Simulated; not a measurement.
Ga, configuration [Ar] 3d10 4s2 4p1. Calculated with a radial shooting solver on a logarithmic mesh with Libxc functionals: scalar-relativistic Kohn-Sham, PBE, spin-polarised, spherical densities, point nucleus; open shells are filled with parallel spins first.

Normalised radial functions P(r) = r R(r), r in bohr:

r	3p up	4s up	4p up
0.007699	0.0190	0.0671	0.0034
0.01019	0.0315	0.0810	0.0057
0.01348	0.0517	0.0947	0.0093
0.01798	0.0847	0.1063	0.0152
0.02379	0.1342	0.1110	0.0242
0.03172	0.2092	0.1034	0.0376
0.04198	0.3100	0.0774	0.0557
0.05554	0.4359	0.0283	0.0783
0.07408	0.5743	-0.0451	0.1029
0.09801	0.6763	-0.1250	0.1205
0.1307	0.6758	-0.1836	0.1189
0.173	0.4923	-0.1753	0.0834
0.2289	0.0866	-0.0731	0.0076
0.3052	-0.4968	0.1093	-0.0979
0.4039	-1.0323	0.2723	-0.1851
0.5387	-1.3037	0.2991	-0.2019
0.7127	-1.1913	0.1267	-0.1156
0.943	-0.8267	-0.1843	0.0560
1.258	-0.4232	-0.5056	0.2672
1.664	-0.1598	-0.6885	0.4462
2.22	-0.0393	-0.6840	0.5531
2.937	-0.0061	-0.5221	0.5525
3.886	-0.0005	-0.3024	0.4534
5.183	0.0000	-0.1242	0.2998
6.857	0.0000	-0.0359	0.1606
9.146	0.0000	-0.0061	0.0628
12.1	0.0000	-0.0006	0.0170

3p up: eigenvalue -98.791 eV, 1 radial node at r = 0.240 bohr, <r> = 0.679 bohr, 90 % of the charge inside 1.05 bohr. 4s up: eigenvalue -9.218 eV, 3 radial nodes at r = 0.0626, 0.259, 0.806 bohr, <r> = 2.35 bohr, 90 % of the charge inside 3.59 bohr. 4p up: eigenvalue -2.870 eV, 2 radial nodes at r = 0.234, 0.869 bohr, <r> = 3.38 bohr, 90 % of the charge inside 5.40 bohr.

Time and hardware: the calculation behind this needed 0.28 s (wall time) on one thread (processor not recorded).
